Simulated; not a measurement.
Tuning the range parameter of LC-ωPBE so that −HOMO meets the ionisation energy; basis def2-SVP. System: Nb(CH2)(SMe)3 (C4H11NbS3). Total charge 0; singlet. Geometry: PBE-D4/def2-SVP. The ionised state is a doublet.

Geometry of the singlet:

Cartesian coordinates in Å:
```
Nb -0.333 -0.589 -0.369
C -0.352 -0.227 -2.234
H -1.349 0.299 -2.132
H 0.034 -0.267 -3.266
S -2.496 -1.351 0.186
C -2.262 -1.440 2.015
H -1.193 -1.540 2.295
H -2.800 -2.335 2.383
H -2.682 -0.531 2.486
S 0.106 1.478 0.682
C -0.114 2.908 -0.447
H 0.400 2.720 -1.407
H 0.313 3.804 0.043
H -1.193 3.077 -0.627
S 1.359 -2.088 0.331
C 2.903 -1.115 0.052
H 3.094 -0.989 -1.030
H 3.734 -1.691 0.502
H 2.830 -0.122 0.538
```

In the def2 sets Nb takes a core potential; there is no spin–orbit coupling. The restricted singlet is unstable towards broken spin symmetry in Hartree–Fock (as tested in another run); at LC-ωPBE (ω = 0.10 bohr⁻¹)/def2-SVP, LC-ωPBE (ω = 0.15 bohr⁻¹)/def2-SVP, LC-ωPBE (ω = 0.20 bohr⁻¹)/def2-SVP, LC-ωPBE (ω = 0.30 bohr⁻¹)/def2-SVP this wasn't settled.

| ω (1/bohr) | HOMO (eV) | LUMO (eV) | vertical IE (eV) | HOMO + IE (eV) |
| --- | --- | --- | --- | --- |
| 0.1 | -7.10 | -1.38 | 8.06 | 0.96 |
| 0.15 | -7.70 | -0.93 | 8.20 | 0.50 |
| 0.2 | -8.19 | -0.62 | 8.32 | 0.12 |
| 0.3 | -8.92 | -0.28 | 8.45 | -0.48 |

Question: Where does the tuning condition hold?

Answer: Near ω = 0.22 bohr⁻¹, by linear interpolation.

Run times: 8 timed runs behind this (inputs of 19 atoms) took 3.5 to 16 s of wall time each (median 8.8 s), on one NVIDIA H100 GPU, with 2 threads of AMD EPYC 7R13. Launch command: `dft run in.yaml --threads 2 --pin off --events-out ev --progress --plain --max-ram 32768MiB --backend cuda --devices 0, --max-vram 18GiB`. The hosts and some GPUs were shared with other jobs. The program was a development build.
